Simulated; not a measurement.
Reactions of CH6FGaSi (`F[CH2][GaH][SiH3]`).

Calculated with an electronic-structure code (gas phase, PBE0-D4/def2-TZVP geometries, no zero-point term in ΔE). CBS: MP2 limit from def2 TZ/QZ plus the TZ coupled-cluster correction, frozen cores. This one scheme is used for every species, atoms too. For atomizations the MP2-based limit and the directly extrapolated one differ by several kJ/mol either way, and by 10 to 25 for some Ge, Se and Sn compounds, so smaller differences from it don't rank the levels. Functionals use def2-TZVPP. No spin–orbit coupling; open shells (•) take unrestricted orbitals. Spin–orbit coupling would lower the free atoms: a little for C, F, Si; clearly for Ga. Elements past krypton have def2 core potentials. Bonds to Ga, Sn are less sure, by a few kJ/mol each and by 10 to 20 or more in all where they break to atoms, as the def2 sets lack core-valence functions. Scalar relativity is left out up to krypton. Each species was taken in one conformer, which may not be the lowest.

```tsv
reaction	MP2/CBS(def2) (kJ/mol)	ωB97M-V (kJ/mol)	PBE0-D4 (kJ/mol)	HF/CBS(def2) (kJ/mol)	CCSD(T)/CBS(def2) (kJ/mol)
`F[CH2][GaH][SiH3]` + `[OH][AlH2]` → `[AlH2][O][GaH][SiH3]` + `CF`	-115	-109	-106	-134	-112
`F[CH2][GaH][SiH3]` + `[SiH3]P` → `[SiH3][PH][GaH][SiH3]` + `CF`	-105	-91	-101	-92	-98
`F[CH2][GaH][SiH3]` → C• + F• + Ga• + 6 H• + Si•	3012	2991	2975	2209	3004
`F[CH2][GaH][SiH3]` + H₂ → `[CH3][GaH][SiH3]` + H–F	-146	-127	-132	-134	-138
`F[CH2][GaH][SiH3]` + `BC#CC` → `[BH2][GaH][SiH3]` + `CC#CCF`	71	69	64	66	66
`F[CH2][GaH][SiH3]` → `[CH]F` + `[SiH3][GaH2]`	404	369	396	318	376
`F[CH2][GaH][SiH3]` + H–F → `[F][GaH][SiH3]` + `CF`	-125	-132	-125	-159	-125
`F[CH2][GaH][SiH3]` + `N[SiH2][SiH3]` → `FCN[SiH2][SiH3]` + `[SiH3][GaH2]`	10	1	1	-5	8
`F[CH2][GaH][SiH3]` + `[SnH4]` → `F[CH2][GaH][SnH3]` + SiH₄	-54	-42	-38	-46	-47
`F[CH2][GaH][SiH3]` → `[CH2]` (triplet) + `[F][GaH][SiH3]`	256	258	256	99	253
```

Largest T1 diagnostic: 0.018, for `[CH]F`.

Wall times of runs on species here (2 to 13 atoms): PBE0-D4/def2-TZVPP single point (21 runs), 0.05 to 7.5 s each; wB97M-V/def2-TZVPP single point (21 runs), 0.15 to 24 s each; PBE0-D4/def2-TZVP relaxation (21 runs), 0.15 s to 4.9 min each; PBE0-D4/def2-TZVP vibrational analysis (19 runs), 0.15 s to 5.2 min each. They ran on 2 to 4 threads of various AMD EPYC, Arm Neoverse and Intel Xeon processors (where recorded). Some hosts were shared, so the times are rough. The program was a development build.
